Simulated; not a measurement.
The first iterations of a band of CH5BClFO2 (11 atoms, charge 0, multiplicity 1).

The calculation used RKS PBE/def2-SVP.

| Property | Result |
| --- | --- |
| movable images | 7 |
| climbing image | yes |
| spring | 5.0 eV/Å² |
| optimiser | fire |
| start path | through a guess of the saddle point |
| force threshold | 0.03 eV/Å |
| iteration limit | 60 |
| end points | relaxed |

Initial state:

```xyz
11
Properties=species:S:1:pos:R:3
B -0.054 -0.073 0.555
O -0.942 -0.960 1.146
H -1.812 -0.917 0.713
F 1.270 -0.355 0.722
Cl -0.496 0.668 -1.068
O -0.217 1.355 1.649
C 0.808 2.364 1.593
H 1.806 1.941 1.827
H 0.804 2.735 0.552
H 0.557 3.192 2.285
H -0.253 0.934 2.534
```

Final state:

```xyz
11
Properties=species:S:1:pos:R:3
B 0.038 0.586 0.298
O -0.773 -0.419 1.810
H -1.039 -1.259 1.384
F 1.207 -0.094 0.259
Cl -1.188 0.162 -0.982
O -0.035 1.864 0.784
C 1.010 2.376 1.599
H 1.593 1.573 2.096
H 1.709 2.989 0.991
H 0.566 3.031 2.377
H -1.616 0.072 1.892
```

| iteration | highest image above the first end (eV) | largest band force component (eV/Å) |
| --- | --- | --- |
| 1 | 8.741 | 15.489 |
| 2 | 4.814 | 6.549 |
| 3 | 3.790 | 3.647 |
| 4 | 2.807 | 5.426 |
| 5 | 2.585 | 1.873 |
| 6 | 2.423 | 1.743 |
| 7 | 2.288 | 1.605 |
| 8 | 2.060 | 1.141 |
| 9 | 1.800 | 1.163 |
| 10 | 1.533 | 1.898 |
| 11 | 1.270 | 1.130 |
| 12 | 1.036 | 1.257 |
| 13 | 0.986 | 1.042 |
| 14 | 0.923 | 1.518 |
| 15 | 0.833 | 1.000 |
| 16 | 0.756 | 1.286 |
| 17 | 0.678 | 1.139 |
| 18 | 0.601 | 1.170 |
| 19 | 0.525 | 0.960 |
| 20 | 0.472 | 1.699 |

Task: Does the band converge within its limit, and where does its top end?

Result: It did not converge within its limit. It ended after 60 iterations with the highest image 0.418 eV above the first end. The band didn't meet its force threshold, so its energies are provisional: the largest band force was still 0.69 eV/Å, and over the last iterations the top stayed at 0.42 eV. The orbitals stay closed-shell, which can raise the energy where a bond breaks towards radicals; this wasn't checked here.

The run took 7.6 min on 4 threads of Intel(R) Xeon(R) Platinum 8259CL CPU @ 2.50GHz (Skylake/Cascade Lake) (shared host), peak memory 0.18 GiB.
